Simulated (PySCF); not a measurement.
These 2 structures share the formula [C6NO5SW]- (charge -1 and singlet state). Computed, not measured: PBE0-D3(BJ)/def2-SVP geometry optimisation, gas phase, def2 core potentials past Kr (PySCF). One conformer each; no zero-point energy, no entropy. No frequencies were run at this level. Point groups hold within 0.08 Å.

Question: Rank from lowest to highest electronic energy at this level (kcal/mol).
A. [W(SCN)(CO)5]- (`N#C[S][W-](<-[C-]#[O+])(<-[C-]#[O+])(<-[C-]#[O+])(<-[C-]#[O+])<-[C-]#[O+]`)
B. [W(NCS)(CO)5]-, `[O+]#[C-]->[W-](<-[C-]#[O+])(<-[C-]#[O+])(<-[C-]#[O+])(<-[C-]#[O+])[N]=C=S`

Answer: B (0.0), A (6.1).

| SMILES | E (Eh) | E rel (kcal/mol) | dipole about centre of mass (D) | point group | A, B, C (MHz) |
| --- | --- | --- | --- | --- | --- |
| [O+]#[C-]->[W-](<-[C-]#[O+])(<-[C-]#[O+])(<-[C-]#[O+])(<-[C-]#[O+])[N]=C=S | -1123.55535 | 0.0 | 5.47 | C4v | 586.0, 321.0, 320.8 |
| N#C[S][W-](<-[C-]#[O+])(<-[C-]#[O+])(<-[C-]#[O+])(<-[C-]#[O+])<-[C-]#[O+] | -1123.54564 | 6.1 | 5.15 | Cs | 584.9, 412.0, 411.8 |

Q: How do the relative energies change in single points at B3LYP/pcSseg-1 (def2-TZVP on W) (no added dispersion term) on the same geometries?

A: 
| SMILES | PBE0-D3(BJ)/def2-SVP (kcal/mol) | B3LYP/pcSseg-1 (def2-TZVP on W) (kcal/mol) | shift |
| --- | --- | --- | --- |
| [O+]#[C-]->[W-](<-[C-]#[O+])(<-[C-]#[O+])(<-[C-]#[O+])(<-[C-]#[O+])[N]=C=S | 0.0 | 0.0 | 0.0 |
| N#C[S][W-](<-[C-]#[O+])(<-[C-]#[O+])(<-[C-]#[O+])(<-[C-]#[O+])<-[C-]#[O+] | 6.1 | 9.6 | +3.5 |

Each column counts from its own lowest isomer. The order is unchanged; the largest shift is 3.5 kcal/mol.

Wall-clock times with 14 atoms in the input: B3LYP/pcSseg-1 W:def2-TZVP NMR shielding (2 runs), 71 to 87 s each; PBE0-D3(BJ)/def2-SVP geometry optimisation (2 runs), 5 to 10 min each. They ran on one thread of Arm Neoverse V1 or Arm Neoverse V2. The times give a sense of scale, and aren't a controlled comparison. The hosts were shared, so the times are rough.
